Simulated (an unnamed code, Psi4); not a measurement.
Here is a job for Psi4.
```
memory 2 GB

molecule mol {
0 1
Ga    1.265100    0.000000    0.000000
Ga   -1.265100    0.000000   -0.000000
H    -0.000000    1.332700   -0.000000
F     2.082900   -0.000000    1.527400
F     2.082900   -0.000000   -1.527400
H    -0.000000   -1.332700   -0.000000
F    -2.082900   -0.000000    1.527400
F    -2.082900   -0.000000   -1.527400
}

set {
  basis sto-3g
  reference rks
  scf_type pk
  puream true
  d_convergence 1e-8
  dft_radial_points 99
  dft_spherical_points 590
}

energy('pbe')
print_variables()
```

### Question
Give the equivalent unnamed-code input.

### Answer
This is not unique; one that fits is 
Unnamed-code input:
```yaml
crystal:
  periodic: [false, false, false]
  atoms:
    - {symbol: Ga, position_ang: [1.26510000, 0.00000000, 0.00000000]}
    - {symbol: Ga, position_ang: [-1.26510000, 0.00000000, -0.00000000]}
    - {symbol: H, position_ang: [-0.00000000, 1.33270000, -0.00000000]}
    - {symbol: F, position_ang: [2.08290000, -0.00000000, 1.52740000]}
    - {symbol: F, position_ang: [2.08290000, -0.00000000, -1.52740000]}
    - {symbol: H, position_ang: [-0.00000000, -1.33270000, -0.00000000]}
    - {symbol: F, position_ang: [-2.08290000, -0.00000000, 1.52740000]}
    - {symbol: F, position_ang: [-2.08290000, -0.00000000, -1.52740000]}
basis:
  gaussian:
    orbitals: STO-3G
hamiltonian:
  xc: pbe
accuracy: high
```

Both were run: Psi4 gave -4198.200302 Eh and the unnamed code -4198.200326 Eh, 0.024 mEh apart.
